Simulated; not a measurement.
Reactions of `BC#N`.

Calculated with an electronic-structure code (gas phase, PBE0-D4/def2-TZVP geometries, no zero-point term in ΔE). CCSD(T)/CBS is the MP2 limit (def2-TZVPP, def2-QZVPP) plus CCSD(T) − MP2 in def2-TZVPP, frozen cores. Small cases extrapolate CCSD(T) itself. Functionals use def2-TZVPP. Elements past krypton have def2 core potentials. For Ge, Te outer-core shells are correlated without core-valence functions, which leaves a few kJ/mol of doubt a bond. Scalar relativity is left out up to krypton. One conformer a species, not always the lowest. Close contacts that the SMILES don't draw, and that count in the energies: F···B 1.87 Å in `B[SiH2]C(B)F`.

```
                                                        reaction  CCSD(T)/CBS(def2) (eV)
                           `BC#N` + `ClBCl` → `N#CB(Cl)Cl` + BH₃                    0.27
                               `BC#N` + `C=CS` → `BSC=C` + `C#N`                   -0.64
                                `BC#N` + H₂Te → `B[TeH]` + `C#N`                   -0.35
                       `BC#N` + `[SiH3]Cl` → `B[SiH2]Cl` + `C#N`                    0.72
       `BC#N` + `Cl[SiH]1N[SiH2]1` → `BN1[SiH2][SiH]1Cl` + `C#N`                       ?
                   `BC#N` + `B[SiH2]CF` → `B[SiH2]C(B)F` + `C#N`                    0.27
`BC#N` + `[CH3][GeH]([F])[F]` → `[CH3][Ge]([F])([F])[C]#N` + BH₃                    0.43
                `BC#N` + `N[SiH2][TeH]` → `B[Te][SiH2]N` + `C#N`                       ?
```

(1) Fill in the missing values. (Best estimate.)

Largest T1 diagnostic: 0.015, for `B[TeH]`.

Extrapolated directly: `BC#N` + `ClBCl` → `N#CB(Cl)Cl` + BH₃.

Answers

(1) The program gave: `BC#N` + `Cl[SiH]1N[SiH2]1` → `BN1[SiH2][SiH]1Cl` + `C#N`: -0.70 eV; `BC#N` + `N[SiH2][TeH]` → `B[Te][SiH2]N` + `C#N`: -0.28 eV.

Wall-clock times of runs on species here (3 to 12 atoms): PBE0-D4/def2-TZVPP single point (19 runs), 0.25 to 4 s each; PBE0-D4/def2-TZVP vibrational analysis (18 runs), 1.5 s to 3.1 min each. They ran on 2 to 4 threads of various AMD EPYC, Arm Neoverse and Intel Xeon processors (where recorded). Some hosts were shared, so the times are rough. The program was a development build.
